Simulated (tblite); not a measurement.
C₄H₉NO₂Si (charge +1 and doublet state).
Atom-mapped SMILES: `[O+:1]=[CH:2][O:3][CH2:4]/[CH:5]=[N:6]\[CH2:7][SiH3:8]` (hydrogens: H9 on C2; H10, H11 on C4; H12 on C5; H13, H14 on C7; H15, H16, H17 on Si8)

Structure used (GFN2-xTB), in Å, numbered top down from 1:
```xyz
17
C4H9NO2Si angstrom
O     -1.319    1.032    0.983
C     -2.462    0.844    0.648
O     -2.830   -0.146   -0.125
C     -1.752   -0.915   -0.654
C     -0.584   -0.951    0.312
N      0.623   -0.823   -0.009
C      1.429   -0.123   -0.817
Si     2.749    0.768    0.520
H     -3.317    1.457    0.954
H     -1.443   -0.484   -1.614
H     -2.143   -1.925   -0.809
H     -0.798   -1.368    1.293
H      2.055   -0.750   -1.443
H      0.983    0.725   -1.337
H      3.594    1.504   -0.417
H      1.854    1.562    1.351
H      3.355   -0.395    1.156
```

All values are computed: GFN2-xTB (tblite) harmonic vibrations without scaling, gas phase. Errors from tens to a few hundred cm⁻¹ against measured bands are possible. Modes of hydrogen on silicon can be 10 to 20 % off. One conformer, not necessarily the lowest. Open shells enter through the occupations alone, without spin polarisation, and single modes of such species can be off by tens of per cent.

Harmonic wavenumbers (cm⁻¹): 34.5, 76.0, 89.9, 120.5, 152.8, 169.5, 232.4, 331.9, 388.1, 437.0, 464.7, 482.0, 491.5, 513.5, 692.8, 723.2, 723.7, 752.4, 797.2, 834.5, 931.9, 936.6, 978.1, 1019.2, 1038.6, 1114.5, 1130.5, 1136.2, 1171.4, 1252.5, 1277.3, 1301.1, 1370.2, 1410.7, 1714.3, 1756.3, 2308.9, 2337.6, 2351.0, 2921.0, 2925.8, 2936.2, 2965.6, 2987.6, 3015.0.

A = 3767, B = 857.8, C = 749.6 MHz; mass 131.040 u (most abundant isotopes); point group C1, symmetry number 1; spin multiplicity 2.

Question: What is the zero-point energy?

Answer: Half the sum of the wavenumbers: 26398 cm⁻¹ = 315.79 kJ/mol.

Question: What is S at 400 K and 1 bar for an ideal gas of classical rigid rotors and harmonic oscillators?

Answer: Translation 175.77, rotation 126.15, vibration 175.42, spin (R ln 2) 5.76: S = 483.1 J/(mol K).

Question: And Cp and H(400 K) − H(0)?

Answer: Cp = 201.26 J/(mol K), of which vibrations give 168.00 (their classical limit is 45 R = 374.2); H(400 K) − H(0) = 48.72 kJ/mol without the zero-point energy, 35.42 from vibrations.

Question: How do the functions run with temperature in this model?

Answer: 
```json
{"T (K)": "100", "S (J/(mol K))": "303.5", "Cp (J/(mol K))": "81.9", "H − H(0) (kJ/mol)": "5.75", "G − H(0) (kJ/mol)": "-24.60", "ln q(vib)": "2.12"}
{"T (K)": "200", "S (J/(mol K))": "372.8", "Cp (J/(mol K))": "123.1", "H − H(0) (kJ/mol)": "15.99", "G − H(0) (kJ/mol)": "-58.57", "ln q(vib)": "4.99"}
{"T (K)": "300", "S (J/(mol K))": "430.6", "Cp (J/(mol K))": "164.5", "H − H(0) (kJ/mol)": "30.38", "G − H(0) (kJ/mol)": "-98.80", "ln q(vib)": "7.75"}
{"T (K)": "500", "S (J/(mol K))": "531.4", "Cp (J/(mol K))": "231.5", "H − H(0) (kJ/mol)": "70.41", "G − H(0) (kJ/mol)": "-195.28", "ln q(vib)": "13.07"}
{"T (K)": "800", "S (J/(mol K))": "654.9", "Cp (J/(mol K))": "293.3", "H − H(0) (kJ/mol)": "150.00", "G − H(0) (kJ/mol)": "-373.95", "ln q(vib)": "20.44"}
{"T (K)": "1000", "S (J/(mol K))": "723.4", "Cp (J/(mol K))": "319.6", "H − H(0) (kJ/mol)": "211.44", "G − H(0) (kJ/mol)": "-511.94", "ln q(vib)": "24.90"}
```

q(vib) and H(0) count from the zero-point level.

Question: What must be added to the electronic energy to get the Gibbs energy at 400 K and 1 bar?

Answer: ZPE + [H(400 K) − H(0)] − T·S = 315.79 + 48.72 − 193.24 = 171.27 kJ/mol.

Question: Blend soft modes into free rotors: weight 1/[1 + (100 cm⁻¹/ν̃)⁴] for the oscillator and the rest for a rotor with moment μB/(μ + B), μ = h/(8π²ν), B = 10⁻⁴⁴ kg m². What vibrational entropy results?

Answer: 159.95 J/(mol K) in place of 175.42, which changes −T·S at 400 K by +6.19 kJ/mol.

Question: Which modes carry the vibrational entropy at 400 K?

Answer: 34.5 cm⁻¹: 25.67; 76.0 cm⁻¹: 19.12; 89.9 cm⁻¹: 17.74; 120.5 cm⁻¹: 15.33; 152.8 cm⁻¹: 13.39; 169.5 cm⁻¹: 12.56 J/(mol K); the other 39 give 71.61 together.

Hindered rotation and anharmonicity are outside this model. Other conformers, if any are populated, would add a mixing term that is left out. The structure is chiral; the term R ln 2 for an equal mix with its mirror image is left out.

Hardware: one thread of an Arm Neoverse V2, shared host with 96 logical CPUs at a one-minute load of 33. Cost: 0.48 s. This covers the Hessian and the dipole derivatives.
